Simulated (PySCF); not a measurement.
# Computed structure and properties of [ThO(OH)]+

System: [ThO(OH)]+ (singlet); start: template (C1). Method: PySCF 2.14.0, RKS PBE0, Th Stuttgart RSC 1997 with ECP60, O def2-SVP, H def2-SVP; non-relativistic Hamiltonian with scalar-relativistic core potentials where named; density fitting; no spin-orbit coupling.

Input of the relaxation:

```python
mol = gto.M(atom='''
Th     0.03020    -0.00034    -0.10208
O      1.69580    -0.00034     0.64332
O     -1.95060    -0.00034     0.78442
H     -2.91020     0.09026     0.84342''',
    basis={'Th': 'Stuttgart RSC 1997', 'O': 'def2-SVP', 'H': 'def2-SVP'},
    ecp={'Th': 'Stuttgart RSC 1997'},
    charge=1, spin=0)
mf = dft.RKS(mol, xc='PBE0')
mf.grids.atom_grid = (50, 194)  # f atoms: unpruned, at least (60, 302)
mf = mf.density_fit()  # fitting sets: Th AutoAux, O def2-universal-JKFIT, H def2-universal-JKFIT
mf.conv_tol = 1e-08; mf.max_cycle = 55
mf.kernel(dm0)  # dm0: converged density of the start geometry
# quasi-Newton relaxation in Cartesian coordinates to a largest gradient under 0.00045 Eh/bohr, steps kept in the point group
```

Run from Python with OMP_NUM_THREADS=2; the lines above give its settings. Where DIIS fails, smearing, a level shift and second-order steps follow.
It took 69 s on 2 threads of Arm Neoverse V1 (shared host), from the converged density of the start.

Course of the relaxation:

```csv
step,energy above end (eV),largest force component within the symmetry (eV/Å)
0,0.2886,1.806
1,0.1713,0.827
2,0.1148,1.019
3,0.0850,0.853
4,0.0522,0.853
5,0.0263,0.507
6,0.0107,0.170
7,0.0097,0.770
8,0.0021,0.116
9,0.0010,0.050
10,0.0005,0.079
11,0.0003,0.030
12,0.0001,0.031
13,0.0000,0.017
```

Relaxed geometry (Cs):

```xyz
4

Th   -0.0019   -0.0300   -0.3456
O     1.3516    0.0166    0.8743
O    -1.8599    0.0320    0.5258
H    -2.6246    0.0706    1.1145
```

```
    contact      Å
 Th1–O2 (O)  1.823
Th1–O3 (OH)  2.053
```

On the finer grid (75, 302):

```
HOMO                                                          : -13.30 eV
LUMO                                                          : -7.30 eV
Dipole about the centre of mass                               : 5.27 D
Set of Mulliken populations of Th1 outside the core potential : s 4.06, p 12.00, d 11.49, f 0.84
D3(BJ) dispersion energy (not in the energies)                : -0.063 eV
```

```csv
atom,Mulliken (e),Löwdin (e),spin (e)
Th1,1.62,0.63,0.00
O2,-0.39,0.12,0.00
O3,-0.49,0.08,0.00
H4,0.27,0.16,0.00
```

A rough frequency check found all modes real, so this is a minimum.

Rigid scan of O along the line from its metal:

(distance to O2 (Å), energy (eV)): (1.52, 3.460), (1.62, 1.301), (1.72, 0.280), (1.82, 0.000), (1.92, 0.207), (2.02, 0.725), (2.12, 1.433), (2.27, 2.669)

Taking off one OH (charge -1, singlet; the rest: singlet) in vacuum, both parts rigid, costs 18.39 eV; the small basis without counterpoise inflates it. Most of it is the attraction of opposite charges; other ways to part are cheaper, and one spin state was tried for the rest.

Rigid scan of OH along the line from its metal:

| distance to O3 (Å) | energy (eV) |
| --- | --- |
| 1.75 | 1.837 |
| 1.85 | 0.709 |
| 1.95 | 0.155 |
| 2.05 | 0.000 |
| 2.15 | 0.117 |
| 2.25 | 0.413 |
| 2.45 | 1.290 |
| 2.75 | 2.826 |
| 3.15 | 4.671 |
| 3.65 | 6.262 |

One start shape was tried, so this needn't be the lowest isomer.

No other spin state of this charge was computed.
